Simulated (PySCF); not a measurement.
PySCF job for B₃H₃O₃, SMILES B1OBOBO1, B3LYP/def2-TZVP. Geometry optimised at PBE0-D3(BJ)/def2-SVP.

```python
import numpy as np
from pyscf import gto, scf, dft, lo
from pyscf.data import radii
from pyscf.prop.polarizability import rks as pol

mol = gto.M(
    atom='''
    B    -1.37509770    0.00000000    0.00000000
    O    -0.68331287   -1.18353261    0.00000000
    B     0.68754885   -1.19086954    0.00000000
    O     1.36662574    0.00000000    0.00000000
    B     0.68754885    1.19086954    0.00000000
    O    -0.68331287    1.18353261    0.00000000
    H    -2.57672359   -0.00000000    0.00000000
    H     1.28836179   -2.23150809    0.00000000
    H     1.28836180    2.23150808    0.00000000
    ''',
    basis='def2-TZVP',
    charge=0,
    spin=0,
    symmetry=True,
    max_memory=1600,
    verbose=4,
)
mf = dft.RKS(mol, xc='b3lyp').density_fit(auxbasis='def2-universal-jkfit')
mf.grids.level = 3
mf.conv_tol = 1e-10
mf.max_cycle = 100
mf.kernel()
mf.analyze()

# [left out here: the lines that compute and print the populations, bond orders and multipoles]
```

Output:

```
PySCF version 2.14.0

[INPUT] verbose = 4
[INPUT] num. atoms = 9
[INPUT] num. electrons = 42
[INPUT] charge = 0
[INPUT] spin (= nelec alpha-beta = 2S) = 0
[INPUT] symmetry True subgroup None
[INPUT] Mole.unit = angstrom
[INPUT] Symbol           X                Y                Z      unit          X                Y                Z       unit  Magmom
[INPUT]  1 B     -1.375097700000   0.000000000000   0.000000000000 AA   -2.598558047519   0.000000000000   0.000000000000 Bohr   0.0
[INPUT]  2 O     -0.683312870000  -1.183532610000   0.000000000000 AA   -1.291274181691  -2.236552492392   0.000000000000 Bohr   0.0
[INPUT]  3 B      0.687548850000  -1.190869540000   0.000000000000 AA    1.299279023760  -2.250417280687   0.000000000000 Bohr   0.0
[INPUT]  4 O      1.366625740000   0.000000000000   0.000000000000 AA    2.582548363381   0.000000000000   0.000000000000 Bohr   0.0
[INPUT]  5 B      0.687548850000   1.190869540000   0.000000000000 AA    1.299279023760   2.250417280687   0.000000000000 Bohr   0.0
[INPUT]  6 O     -0.683312870000   1.183532610000   0.000000000000 AA   -1.291274181691   2.236552492392   0.000000000000 Bohr   0.0
[INPUT]  7 H     -2.576723590000   0.000000000000   0.000000000000 AA   -4.869301883806   0.000000000000   0.000000000000 Bohr   0.0
[INPUT]  8 H      1.288361790000  -2.231508090000   0.000000000000 AA    2.434650932454  -4.216939134851   0.000000000000 Bohr   0.0
[INPUT]  9 H      1.288361800000   2.231508080000   0.000000000000 AA    2.434650951352   4.216939115954   0.000000000000 Bohr   0.0

nuclear repulsion = 201.517464825242
point group symmetry = D3h, use subgroup C2v
symmetry origin: [ 1.05735526e-17 -4.49934820e-10  0.00000000e+00]
symmetry axis x: [ 1.73147881e-10  1.00000000e+00 -0.00000000e+00]
symmetry axis y: [0. 0. 1.]
symmetry axis z: [ 1.00000000e+00 -1.73147881e-10  0.00000000e+00]
num. orbitals of irrep A1 = 79
num. orbitals of irrep A2 = 27
num. orbitals of irrep B1 = 62
num. orbitals of irrep B2 = 36
number of shells = 78
number of NR pGTOs = 300
number of NR cGTOs = 204
basis = def2-TZVP
ecp = {}


[settings echo left out]
init E= -303.231360584723
HOMO (A1) = -0.405164714715614  LUMO (B2) = -0.0783716450888595  gap/eV = 8.89249
cycle= 1 E= -302.240218191709  delta_E= 0.991  |g|= 1.11  |ddm|=  2.5
HOMO (A1) = -0.205934939940679  LUMO (B2) = 0.000474177861879255  gap/eV = 5.61668
cycle= 2 E= -301.895599522474  delta_E= 0.345  |g|= 1.77  |ddm|= 1.36
HOMO (A1) = -0.346714883120505  LUMO (B2) = -0.0328783072483199  gap/eV = 8.53993
cycle= 3 E= -302.444053711582  delta_E= -0.548  |g|= 0.0587  |ddm|= 0.872
HOMO (A1) = -0.344454216630197  LUMO (B2) = -0.0301929423871444  gap/eV = 8.55148
cycle= 4 E= -302.444733937826  delta_E= -0.00068  |g|= 0.0148  |ddm|= 0.0566
HOMO (A1) = -0.345271637778936  LUMO (B2) = -0.0312079114158543  gap/eV = 8.54611
cycle= 5 E= -302.444775558632  delta_E= -4.16e-05  |g|= 0.00243  |ddm|= 0.0179
HOMO (A1) = -0.344907516753132  LUMO (B2) = -0.030753606274967  gap/eV = 8.54856
cycle= 6 E= -302.444776998759  delta_E= -1.44e-06  |g|= 0.000314  |ddm|= 0.00249
HOMO (A1) = -0.34498890743069  LUMO (B2) = -0.0308273640934466  gap/eV = 8.54877
cycle= 7 E= -302.444777027399  delta_E= -2.86e-08  |g|= 5.27e-05  |ddm|= 0.000434
HOMO (A1) = -0.344984169706091  LUMO (B2) = -0.0308221298619002  gap/eV = 8.54878
cycle= 8 E= -302.44477702809  delta_E= -6.91e-10  |g|= 7.34e-06  |ddm|= 4.9e-05
HOMO (A1) = -0.344983323066359  LUMO (B2) = -0.0308218959914864  gap/eV = 8.54877
cycle= 9 E= -302.444777028098  delta_E= -7.56e-12  |g|= 2.56e-06  |ddm|= 7.37e-06
HOMO (A1) = -0.344983513998898  LUMO (B2) = -0.0308219091337229  gap/eV = 8.54877
Extra cycle  E= -302.444777028096  delta_E= 2.1e-12  |g|= 4.73e-06  |ddm|= 3.09e-06
converged SCF energy = -302.444777028096
**** SCF Summaries ****
Total Energy =                        -302.444777028095643
Nuclear Repulsion Energy =             201.517464825241859
One-electron Energy =                 -811.874202160634695
Two-electron Energy =                  307.911960307297193
Two-electron Coulomb Energy =          347.250027445131479
DFT Exchange-Correlation Energy =      -39.338067137834273
HOMO-LUMO gap [eV] =                     8.548772702648982
Wave-function symmetry = A1
occupancy for each irrep:     A1   A2   B1   B2
                              11    1    7    2
**** MO energy ****
MO #1 (A1 #1), energy= -19.1656641554902 occ= 2
MO #2 (B1 #1), energy= -19.1656579183369 occ= 2
MO #3 (A1 #2), energy= -19.165653405976 occ= 2
MO #4 (A1 #3), energy= -6.81935153725058 occ= 2
MO #5 (B1 #2), energy= -6.81935020179595 occ= 2
MO #6 (A1 #4), energy= -6.81934166135244 occ= 2
MO #7 (A1 #5), energy= -1.09691271486862 occ= 2
MO #8 (B1 #3), energy= -1.03653277415513 occ= 2
MO #9 (A1 #6), energy= -1.03653048038172 occ= 2
MO #10 (A1 #7), energy= -0.610305291168313 occ= 2
MO #11 (B1 #4), energy= -0.610303780179301 occ= 2
MO #12 (B1 #5), energy= -0.555197118268836 occ= 2
MO #13 (A1 #8), energy= -0.513079330181814 occ= 2
[...]
pop of  0 B 4f-3          0.00018
pop of  0 B 4f-2          0.00008
pop of  0 B 4f-1          0.00021
pop of  0 B 4f+0          0.00030
pop of  0 B 4f+1          0.00102
pop of  0 B 4f+2          0.00004
pop of  0 B 4f+3          0.00068
pop of  1 O 1s            1.99994
pop of  1 O 2s            1.50979
pop of  1 O 3s            0.00177
pop of  1 O 4s            0.00103
pop of  1 O 5s            0.00003
pop of  1 O 2px           1.54208
pop of  1 O 2py           1.70088
pop of  1 O 2pz           1.61947
pop of  1 O 3px           0.00372
pop of  1 O 3py           0.00369
pop of  1 O 3pz           0.00071
pop of  1 O 4px           0.00047
pop of  1 O 4py           0.00056
pop of  1 O 4pz           0.00039
pop of  1 O 3dxy          0.00180
pop of  1 O 3dyz          0.00167
pop of  1 O 3dz^2         0.00251
pop of  1 O 3dxz          0.00056
pop of  1 O 3dx2-y2       0.00312
pop of  1 O 4dxy          0.00013
pop of  1 O 4dyz          0.00013
pop of  1 O 4dz^2         0.00034
pop of  1 O 4dxz          0.00006
pop of  1 O 4dx2-y2       0.00025
pop of  1 O 4f-3          0.00013
pop of  1 O 4f-2          0.00005
pop of  1 O 4f-1          0.00015
pop of  1 O 4f+0          0.00014
pop of  1 O 4f+1          0.00022
pop of  1 O 4f+2          0.00002
pop of  1 O 4f+3          0.00064
pop of  2 B 1s            1.99967
pop of  2 B 2s            0.74053
pop of  2 B 3s            0.00492
pop of  2 B 4s            0.00063
pop of  2 B 5s            0.00115
pop of  2 B 2px           0.64707
pop of  2 B 2py           0.79497
pop of  2 B 2pz           0.36753
pop of  2 B 3px           0.01631
pop of  2 B 3py           0.01080
pop of  2 B 3pz           0.00344
pop of  2 B 4px           0.00287
pop of  2 B 4py           0.00137
pop of  2 B 4pz           0.00017
pop of  2 B 3dxy          0.00328
pop of  2 B 3dyz          0.00239
pop of  2 B 3dz^2         0.00137
pop of  2 B 3dxz          0.00257
pop of  2 B 3dx2-y2       0.00367
pop of  2 B 4dxy          0.00100
pop of  2 B 4dyz          0.00006
pop of  2 B 4dz^2         0.00037
pop of  2 B 4dxz          0.00018
pop of  2 B 4dx2-y2       0.00054
pop of  2 B 4f-3          0.00018
pop of  2 B 4f-2          0.00005
pop of  2 B 4f-1          0.00081
pop of  2 B 4f+0          0.00030
pop of  2 B 4f+1          0.00041
pop of  2 B 4f+2          0.00007
pop of  2 B 4f+3          0.00068
pop of  3 O 1s            1.99994
pop of  3 O 2s            1.50979
pop of  3 O 3s            0.00177
pop of  3 O 4s            0.00103
pop of  3 O 5s            0.00003
pop of  3 O 2px           1.78030
pop of  3 O 2py           1.46268
pop of  3 O 2pz           1.61947
pop of  3 O 3px           0.00367
pop of  3 O 3py           0.00374
pop of  3 O 3pz           0.00071
pop of  3 O 4px           0.00061
pop of  3 O 4py           0.00043
pop of  3 O 4pz           0.00039
pop of  3 O 3dxy          0.00378
pop of  3 O 3dyz          0.00000
pop of  3 O 3dz^2         0.00251
pop of  3 O 3dxz          0.00223
pop of  3 O 3dx2-y2       0.00114
pop of  3 O 4dxy          0.00030
pop of  3 O 4dyz          0.00002
pop of  3 O 4dz^2         0.00034
pop of  3 O 4dxz          0.00017
pop of  3 O 4dx2-y2       0.00007
pop of  3 O 4f-3          0.00013
pop of  3 O 4f-2          0.00000
pop of  3 O 4f-1          0.00026
pop of  3 O 4f+0          0.00014
pop of  3 O 4f+1          0.00011
pop of  3 O 4f+2          0.00007
pop of  3 O 4f+3          0.00064
pop of  4 B 1s            1.99967
pop of  4 B 2s            0.74053
pop of  4 B 3s            0.00492
pop of  4 B 4s            0.00063
pop of  4 B 5s            0.00115
pop of  4 B 2px           0.64707
pop of  4 B 2py           0.79497
pop of  4 B 2pz           0.36753
pop of  4 B 3px           0.01631
pop of  4 B 3py           0.01080
pop of  4 B 3pz           0.00344
pop of  4 B 4px           0.00287
pop of  4 B 4py           0.00137
pop of  4 B 4pz           0.00017
pop of  4 B 3dxy          0.00328
pop of  4 B 3dyz          0.00239
pop of  4 B 3dz^2         0.00137
pop of  4 B 3dxz          0.00257
pop of  4 B 3dx2-y2       0.00367
pop of  4 B 4dxy          0.00100
pop of  4 B 4dyz          0.00006
pop of  4 B 4dz^2         0.00037
pop of  4 B 4dxz          0.00018
pop of  4 B 4dx2-y2       0.00054
pop of  4 B 4f-3          0.00018
pop of  4 B 4f-2          0.00005
pop of  4 B 4f-1          0.00081
pop of  4 B 4f+0          0.00030
pop of  4 B 4f+1          0.00041
pop of  4 B 4f+2          0.00007
pop of  4 B 4f+3          0.00068
pop of  5 O 1s            1.99994
pop of  5 O 2s            1.50979
pop of  5 O 3s            0.00177
pop of  5 O 4s            0.00103
pop of  5 O 5s            0.00003
pop of  5 O 2px           1.54208
pop of  5 O 2py           1.70088
pop of  5 O 2pz           1.61947
pop of  5 O 3px           0.00372
pop of  5 O 3py           0.00369
pop of  5 O 3pz           0.00071
pop of  5 O 4px           0.00047
pop of  5 O 4py           0.00056
pop of  5 O 4pz           0.00039
pop of  5 O 3dxy          0.00180
pop of  5 O 3dyz          0.00167
pop of  5 O 3dz^2         0.00251
pop of  5 O 3dxz          0.00056
pop of  5 O 3dx2-y2       0.00312
pop of  5 O 4dxy          0.00013
pop of  5 O 4dyz          0.00013
pop of  5 O 4dz^2         0.00034
pop of  5 O 4dxz          0.00006
pop of  5 O 4dx2-y2       0.00025
pop of  5 O 4f-3          0.00013
pop of  5 O 4f-2          0.00005
pop of  5 O 4f-1          0.00015
pop of  5 O 4f+0          0.00014
pop of  5 O 4f+1          0.00022
pop of  5 O 4f+2          0.00002
pop of  5 O 4f+3          0.00064
pop of  6 H 1s            0.98602
pop of  6 H 2s            0.00489
pop of  6 H 3s            0.00154
pop of  6 H 2px           0.00153
pop of  6 H 2py           0.00012
pop of  6 H 2pz           0.00002
pop of  7 H 1s            0.98603
pop of  7 H 2s            0.00489
pop of  7 H 3s            0.00154
pop of  7 H 2px           0.00048
pop of  7 H 2py           0.00118
pop of  7 H 2pz           0.00002
pop of  8 H 1s            0.98603
pop of  8 H 2s            0.00489
pop of  8 H 3s            0.00154
pop of  8 H 2px           0.00048
pop of  8 H 2py           0.00118
pop of  8 H 2pz           0.00002
 [note: PySCF takes these on meta-Lowdin orbitals]
 ** Mulliken atomic charges  **
charge of    0B =      0.39062
charge of    1O =     -0.39648
charge of    2B =      0.39064
charge of    3O =     -0.39650
charge of    4B =      0.39064
charge of    5O =     -0.39648
charge of    6H =      0.00586
charge of    7H =      0.00586
charge of    8H =      0.00586
Dipole moment(X, Y, Z, Debye): -0.00015, -0.00000,  0.00000
Mulliken charges [ 0.2812 -0.2793  0.2814 -0.2794  0.2814 -0.2793 -0.002  -0.002  -0.002 ] spin [0. 0. 0. 0. 0. 0. 0. 0. 0.]
lowdin charges [-0.5561  0.4938 -0.556   0.4938 -0.556   0.4938  0.0623  0.0623  0.0623] spin [0. 0. 0. 0. 0. 0. 0. 0. 0.]
meta_lowdin charges [ 0.3906 -0.3965  0.3906 -0.3965  0.3906 -0.3965  0.0059  0.0059  0.0059] spin [0. 0. 0. 0. 0. 0. 0. 0. 0.]
IAO charges [ 0.4365 -0.4381  0.4365 -0.4381  0.4365 -0.4381  0.0016  0.0016  0.0016] spin [0. 0. 0. 0. 0. 0. 0. 0. 0.]
bond order B1-O2: Mayer 1.194, Wiberg (Lowdin) 1.698
bond order B1-B3: Mayer 0.064, Wiberg (Lowdin) 0.350
bond order O2-B3: Mayer 1.194, Wiberg (Lowdin) 1.698
bond order B3-O4: Mayer 1.194, Wiberg (Lowdin) 1.698
bond order B1-B5: Mayer 0.064, Wiberg (Lowdin) 0.350
bond order B3-B5: Mayer 0.064, Wiberg (Lowdin) 0.350
bond order O4-B5: Mayer 1.194, Wiberg (Lowdin) 1.698
bond order B1-O6: Mayer 1.194, Wiberg (Lowdin) 1.698
bond order B5-O6: Mayer 1.194, Wiberg (Lowdin) 1.698
bond order B1-H7: Mayer 0.976, Wiberg (Lowdin) 0.896
bond order B3-H8: Mayer 0.976, Wiberg (Lowdin) 0.896
bond order B5-H9: Mayer 0.976, Wiberg (Lowdin) 0.896
dipole / D [-0.0001 -0.      0.    ] traceless quadrupole (Buckingham) / D A [[-2.9636 -0.     -0.    ]
 [-0.     -2.9635  0.    ]
 [-0.      0.      5.9271]]
ESP charges [ 0.8841 -0.7195  0.8942 -0.7241  0.8942 -0.7195 -0.1675 -0.1708 -0.1708]
Isotropic polarizability 44.130010586
Polarizability anisotropy 18.5419286579
```

The calculation finished and met its thresholds.
